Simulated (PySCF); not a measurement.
NICS in rings of unrelated molecules.

Probes without a nucleus sit at each ring's centroid and 1 Å off its mean plane on both sides; NICS is minus the shielding there, NICSzz its component along the normal. Level: GIAO PBE0/pcSseg-1 (PySCF, non-relativistic, gas phase) on the GFN2-xTB geometries, one conformer each. Atom numbers follow the mapped SMILES.

**Question.** Order these rings by mean NICS(1)zz, lowest (most negative) first (ppm).
A. ring P2–C5–C6–S7–C8–C9 in `[O:1]=[P:2]1([CH2:3][OH:4])[CH2:5][CH2:6][S:7][CH2:8][CH2:9]1`
B. ring C3–P4–C5–C6–S7 in `[CH:1]#[C:2][c:3]1[p:4][cH:5][cH:6][s:7]1`
C. ring C3–C4–C5–C6–C7–S9 in `[CH2:1]=[CH:2][c:3]1[cH:4][cH:5][cH:6][c:7]([F:8])[s+:9]1` (charge +1)
D. ring C5–C6–C7–C8 in `[CH3:1][C:2]1=[CH:3][CH2:4][C@@H:5]2[CH:6]=[CH:7][C@H:8]12`
E. ring C4–C5–C6–C7–C8–C9 in `[O:1]=[C:2]([OH:3])[c:4]1[cH:5][cH:6][cH:7][cH:8][c:9]1[F:10]`
F. ring P3–C5–C6–O7–C8–C9 in `[OH:1][CH2:2][P:3]1(=[S:4])[CH2:5][CH2:6][O:7][CH2:8][CH2:9]1`
G. ring N6–C7–C8–C9–C10 in `[CH3:1][O:2][Si@H:3]([OH:4])[CH2:5][n:6]1[cH:7][cH:8][cH:9][cH:10]1`

**Answer.** G (-30.5), E (-26.9), B (-25.1), C (-18.7), D (1.4), F (3.0), A (5.0).

| SMILES | ring | NICS(0) | NICS(1) | NICS(1)zz | HOMA | rms pucker (Å) | ring atoms with four or more neighbours |
| --- | --- | --- | --- | --- | --- | --- | --- |
| CO[Si@H](O)Cn1cccc1 | 5-membered ring with N; formal bonds all aromatic | -13.7 | -10.9 | -30.5 | 0.93 | 0.00 | 0 |
| O=C(O)c1ccccc1F | 6-membered carbocycle; formal bonds all aromatic | -9.9 | -11.2 | -26.9 | 0.99 | 0.00 | 0 |
| C#Cc1pccs1 | 5-membered ring with P and S; formal bonds all aromatic | -11.9 | -11.3 | -25.1 | 0.71 | 0.00 | 0 |
| C=Cc1cccc(F)[s+]1 | 6-membered ring with S; formal bonds all aromatic | -6.9 | -8.8 | -18.7 | 0.92 | 0.00 | 0 |
| CC1=CC[C@@H]2C=C[C@H]12 | 4-membered carbocycle; formal bonds 1 double, 3 single | 0.9 | -2.1 | 1.4 | – | 0.01 | 2 |
| OCP1(=S)CCOCC1 | 6-membered ring with O and P; formal bonds all single | -2.6 | -2.2 | 3.0 | – | 0.27 | 5 |
| O=P1(CO)CCSCC1 | 6-membered ring with P and S; formal bonds all single | -2.2 | -1.9 | 5.0 | – | 0.32 | 5 |

NICS(0) gives another order. The isotropic NICS(1) gives another order. Over the 4 rings with a HOMA value its correlation coefficient with NICS(1)zz is -0.14. HOMA uses Krygowski's 1993 parameters; it is left out where a ring has a four-coordinate atom, a triple bond, no multiple bond or a kind of bond without parameters. NICS(1) and NICS(1)zz are means over the two faces.

Run times: 7 timed runs behind this (PBE0/pcSseg-1 NMR shielding; inputs of 10 to 21 atoms) took 12 to 82 s of wall time each (median 42 s), on one thread of various Arm Neoverse and Intel Xeon processors (where recorded). Some hosts were shared with other jobs.
